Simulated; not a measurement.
Results of a calculation; reference values are marked as such.
All-electron atom: U3+ in [Xe] 4f14 5d10 5f3 6s1 6p6 6d1 (not the ground configuration). Level of theory: scalar-relativistic Kohn-Sham, PBE, spin-unpolarised, spherical densities, finite nucleus; Fermi nuclear charge, rms radius 5.8571 fm (a radial shooting solver on a logarithmic mesh with Libxc functionals).

Radial electron density D(r) = 4 pi r^2 rho(r):

```
   r/bohr * D(r) (the largest magnitude, 180, reaches the edge; | marks zero)
0.0005447 |  *
0.0006393 |   *
0.0007502 |    *
0.0008803 |     *
 0.001025 |      *
 0.001203 |        *
 0.001411 |         *
 0.001656 |            *
 0.001944 |              *
 0.002281 |                 *
 0.002677 |                    *
 0.003141 |                        *
 0.003657 |                           *
 0.004291 |                               *
 0.005036 |                                  *
 0.005909 |                                     *
 0.006935 |                                       *
 0.008138 |                                        *
  0.00955 |                                       *
  0.01121 |                                      *
  0.01305 |                                     *
  0.01531 |                                   *
  0.01797 |                                   *
  0.02108 |                                    *
  0.02474 |                                        *
  0.02904 |                                             *
  0.03407 |                                                   *
  0.03999 |                                                      *
  0.04655 |                                                      *
  0.05463 |                                                  *
  0.06411 |                                             *
  0.07523 |                                           *
  0.08828 |                                             *
   0.1036 |                                                  *
   0.1216 |                                                    *
   0.1427 |                                               *
   0.1661 |                                       *
   0.1949 |                                *
   0.2287 |                                *
   0.2684 |                                    *
    0.315 |                                    *
   0.3696 |                              *
   0.4338 |                    *
   0.5091 |              *
   0.5926 |            *
   0.6954 |           *
   0.8161 |         *
   0.9577 |      *
    1.124 |    *
    1.319 |   *
    1.548 |  *
    1.816 | *
    2.114 |*
    2.481 |*
    2.912 *
    3.417 *
     4.01 *
    4.706 *
    5.522 *
     6.48 *
    7.544 *
```

D(r) has 4 maxima, at r = 0.00861, 0.0423, 0.119, 0.293 bohr, and minima at 0.0173, 0.0746, 0.209 bohr, inside which lie 1.84, 10.82, 30.18 electrons.

Run time: the run behind this took 0.27 s of wall time on one thread (processor not recorded).
